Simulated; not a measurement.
Input (RI-MP2/def2-TZVPPD):
A basis named .json is the Basis Set Exchange file of that set.

Input:
```yaml
crystal:
  periodic: [false, false, false]
  atoms:
    - {symbol: Mo, position_ang: [0.15350287, -0.12639144, 0.15665129]}
    - {symbol: O, position_ang: [0.68955352, 0.55478088, -1.30182440]}
    - {symbol: O, position_ang: [-1.49544359, 0.10877417, 0.47940514]}
basis:
  gaussian:
    orbitals: def2-TZVPPD.json
    fitting: {mean_field: def2-universal-jkfit, correlation: def2-TZVPPD-RIFIT.json}
total_charge: -1
magnetization: {spin_polarized: true, initial_magnetization: 3}
correlation: {method: mp2, electrons: outside_noble_gas}
```

Output:

```
Functional definition: HF
integrals: 0.07 GiB planned
409 factors; integrals over basis functions are off by at most 1.2e0 eV
360 factors; integrals over basis functions are off by at most 1.3e0 eV
mean field: 0.28 GiB planned
mean field evaluation 1: about -5909.6081 eV, gradient 3.2e1 eV
mean field evaluation 2: about -5907.3307 eV, gradient 4.6e1 eV
mean field evaluation 4: about -5914.8210 eV, gradient 2.5e0 eV
mean field evaluation 8: about -5915.0393 eV, gradient 4.1e-1 eV
mean field evaluation 16: about -5915.0510 eV, gradient 3.2e-1 eV
mean field -5915.05435654 eV, -217.3742382350 hartree, gradient 2.4e-6 eV, S^2 3.845623; 4 other end points of the search recorded, 0 dependent functions left out
6 core orbitals not correlated
reference -5915.05435654 eV, -217.3742382350 hartree; 11, 8 occupied and 119, 122 virtual orbitals, 360 factors
second order -19.30360204 eV of doubles, -0.00000000 eV of singles
Total energy: -5934.35795859 eV, -218.0836325257 hartree
```

This state (charge -1, quartet) is run at the relaxed geometry of the species with charge 0 and multiplicity 3.
